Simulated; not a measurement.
Ideal-gas functions of C2H5GeN (`[GeH3][N]1C=C1`) at 400 K and 1 bar, from a frequency run at PBE0-D4/def2-TZVP.

Molar mass 115.68 g/mol, point group Cs (symmetry number 1), electronic degeneracy 1, moments of inertia 28.635, 182.938, 190.618 u Å². Harmonic wavenumbers (cm⁻¹, unscaled): 72, 236, 247, 468, 501, 547, 632, 670, 754, 828, 867, 873, 930, 982, 1102, 1811, 2094, 2150, 2154, 3306, 3369.

Use S(trans) = R[1.5 ln M + 2.5 ln T − 1.1517]; rotational temperatures θ = 24.2544 K / I; S(rot) = R[ln(√π/σ · √(T³/θAθBθC)) + 1.5]; for each mode x = 1.438777 ν̃/T, S = R[x/(eˣ − 1) − ln(1 − e⁻ˣ)] and H = RT x/(eˣ − 1); 1 cm⁻¹ = 0.0119627 kJ/mol; R = 8.31446 J/(mol·K).

Problem. By hand: the entropy, in J/(mol·K).

Solution. Translation 174.2. Rotation: θ = 0.847, 0.1326, 0.1272 K, giving 109.6. Vibration, mode by mode: 19.57, 9.92, 9.57, 4.90, 4.46, 3.91, 3.07, 2.76, 2.17, 1.76, 1.58, 1.55, 1.31, 1.13, 0.80, 0.09, 0.04, 0.03, 0.03, 0.00, 0.00, in all 68.7. Electronic 0.0. Sum 352.5 J/(mol·K).

Problem. By hand: H − E and G − E in kJ/mol, counted from the electronic energy.

Solution. Zero-point energy ½ × 24593 × 0.0119627 = 147.1; thermal vibration 15.5; translation, rotation and pV give 4 RT = 13.3. H − E = 175.9 kJ/mol, and G − E = 175.9 − 400 × 352.5/1000 = 34.9 kJ/mol.

Vibration gives 19 % of the entropy, 19.6 J/(mol·K) of it from the mode under 150 cm⁻¹: soft modes count most, and the harmonic formula is weakest for them.

Wall times of runs on this molecule (9 atoms): PBE0-D4/def2-TZVP relaxation, 22 s; PBE0-D4/def2-TZVP vibrational analysis, 2.4 min. They ran on 2 threads of Arm Neoverse V2. The hosts were shared with other jobs. The program was a development build.
